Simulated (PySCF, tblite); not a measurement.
Species: C₆H₁₁ClOSi₂.
Cartesian coordinates in Å at the GFN2-xTB level; atoms count from 1:
```
atom  x, y, z in Å
C1     4.4696   -0.2489   -0.1030
Si2    3.3216    1.2147    0.2747
C3     1.6389    0.5117    0.6150
C4     0.5391    0.0436    0.8066
Si5   -1.1548   -0.6288    1.0807
O6    -1.6412   -1.6748   -0.0779
C7    -2.6475   -1.1828   -0.9321
C8    -3.4640   -0.1299   -0.1815
C9    -2.4751    0.6961    0.6241
Cl10  -1.7432    1.9600   -0.4194
H11    4.5376   -0.9244    0.7455
H12    4.1067   -0.8238   -0.9508
H13    5.4752    0.0882   -0.3380
H14    3.2286    2.1206   -0.8761
H15    3.7637    1.9348    1.4761
H16   -1.3766   -1.2424    2.3846
H17   -2.1743   -0.7378   -1.8135
H18   -3.2617   -2.0293   -1.2488
H19   -4.1344   -0.6324    0.5200
H20   -4.0578    0.4718   -0.8691
H21   -2.9594    1.2309    1.4370
```

The calculation used PBE0/pcSseg-1 in PySCF (dipole) on a GFN2-xTB geometry, gas phase.

Take the most abundant isotopes and a rigid rotor. The values belong to one conformer with, in the numbering `[CH3:1][SiH2:2][C:3]#[C:4][Si@@H:5]1[O:6][CH2:7][CH2:8][C@@H:9]1[Cl:10]`, C4–Si5–O6–C7 -109°, Si5–O6–C7–C8 -27°, O6–C7–C8–C9 40°, C7–C8–C9–Cl10 83°.

Q: Give the principal moments of inertia and the rotational constants in MHz.

A: Ia = 328.93, Ib = 1303.04, Ic = 1481.43 u·Å²; 505379 MHz·u·Å²/I gives A = 1536, B = 387.8, C = 341.1 MHz.

Q: Classify the top.

A: A near-prolate asymmetric top: κ = (2 × 387.8 − 1536 − 341.1)/(1536 − 341.1) = -0.92.

Q: Is it planar, by Δ = Ic − Ia − Ib?

A: Not planar: Δ = Ic − Ia − Ib = -150.54 u·Å². For a rigid frame Δ = −2 Σ m c², so Σ m c² = 75.27 u·Å² lies off the ab plane: 19.60 from hydrogen and 55.67 from heavier atoms. The atom farthest from that plane is 2.05 Å away.

Q: Give the other two planar moments, Paa and Pbb, and the rms extents of the mass along the axes.

A: Paa = Σ m a² = (Ib + Ic − Ia)/2 = 1227.77 and Pbb = Σ m b² = (Ia + Ic − Ib)/2 = 253.66 u·Å². With the mass M = 190.00 u, the rms extents √(P/M) along a, b and c are 2.54, 1.16, 0.63 Å.

Q: List the rotational levels J(Ka,Kc) to J = 5 (MHz).

A: Above 0(0,0):
J = 1: 1(0,1) 729, 1(1,1) 1878, 1(1,0) 1924
J = 2: 2(0,2) 2186, 2(1,2) 3289, 2(1,1) 3429, 2(2,1) 6875, 2(2,0) 6876
J = 3: 3(0,3) 4367, 3(1,3) 5405, 3(1,2) 5685, 3(2,2) 9062, 3(2,1) 9069, 3(3,1) 14922, 3(3,0) 14922
J = 4: 4(0,4) 7269, 4(1,4) 8225, 4(1,3) 8692, 4(2,3) 11977, 4(2,2) 11997, 4(3,2) 17841, 4(3,1) 17841, 4(4,1) 26042, 4(4,0) 26042
J = 5: 5(0,5) 10886, 5(1,5) 11747, 5(1,4) 12447, 5(2,4) 15618, 5(2,3) 15667, 5(3,3) 21490, 5(3,2) 21491, 5(4,2) 29690, 5(4,1) 29690, 5(5,1) 40234, 5(5,0) 40234
The levels of one J sum to (2J + 1)J(J + 1)(A + B + C)/3.

Q: Which types of transition are allowed, and where do some lines up to J = 5 fall?

A: The dipole components are |μa| = 0.53 D, |μb| = 0.54 D, |μc| = 0.43 D. The squared components, which scale the intensities, stand as 0.98 : 1.00 : 0.64 (a : b : c). Some lines, for components of 0.1 D or more:

| type | branch | J(Ka,Kc) | MHz | lower level (cm⁻¹) |
| --- | --- | --- | --- | --- |
| c | Q | 5(1,5) ← 5(0,5) | 861 | 0.363 |
| c | Q | 4(1,4) ← 4(0,4) | 956 | 0.242 |
| b | R | 4(0,4) ← 3(1,3) | 1864 | 0.180 |
| b | R | 1(1,1) ← 0(0,0) | 1878 | 0.000 |
| a | R | 3(2,1) ← 2(2,0) | 2193 | 0.229 |
| a | R | 3(1,2) ← 2(1,1) | 2256 | 0.114 |
| b | R | 2(1,2) ← 1(0,1) | 2560 | 0.024 |
| a | R | 4(0,4) ← 3(0,3) | 2902 | 0.146 |
| a | R | 4(1,3) ← 3(1,2) | 3006 | 0.190 |
| b | Q | 2(2,0) ← 2(1,1) | 3447 | 0.114 |
| b | Q | 2(2,1) ← 2(1,2) | 3586 | 0.110 |
| b | Q | 4(2,3) ← 4(1,4) | 3752 | 0.274 |
| c | R | 4(1,3) ← 3(0,3) | 4325 | 0.146 |
| c | R | 5(1,4) ← 4(0,4) | 5178 | 0.242 |
| b | R | 3(2,1) ← 2(1,2) | 5780 | 0.110 |
| b | Q | 5(3,2) ← 5(2,3) | 5824 | 0.523 |
| b | Q | 4(3,2) ← 4(2,3) | 5864 | 0.399 |
| b | R | 3(3,0) ← 2(2,1) | 8047 | 0.229 |
| b | R | 4(3,2) ← 3(2,1) | 8772 | 0.302 |
| c | R | 5(3,2) ← 4(2,2) | 9494 | 0.400 |
| b | Q | 5(5,0) ← 5(4,1) | 10544 | 0.990 |
| b | Q | 5(5,1) ← 5(4,2) | 10544 | 0.990 |
| c | R | 4(4,0) ← 3(3,0) | 11120 | 0.498 |
| c | R | 5(4,1) ← 4(3,1) | 11849 | 0.595 |
| c | R | 5(4,2) ← 4(3,2) | 11849 | 0.595 |

Q: Estimate the classical rotational partition function at 10 K, 200 K and 500 K.

A: Point group C1, symmetry number σ = 1; q = (√π/σ)·√((kT/h)³/(ABC)), k/h = 20836.6 MHz/K: 11800 at 10 K, 1060000 at 200 K, 4180000 at 500 K.

Its lowest GFN2-xTB frequency is 6i cm⁻¹, too small to tell a flat minimum from a shallow saddle. Constants of a rigid frame at the computed geometry: no zero-point averaging, no centrifugal distortion. A rigid rotor knows nothing of internal rotation, which can split or shift real lines. Quadrupole hyperfine structure (35Cl) is left out.

On one thread, Intel Xeon Platinum 8488C (x86_64), no GPU (shared host), this took 61 s of wall time and 1.1 GiB of memory at its peak. This is the PBE0/pcSseg-1 job that gave the dipole, with the shieldings it also computed.
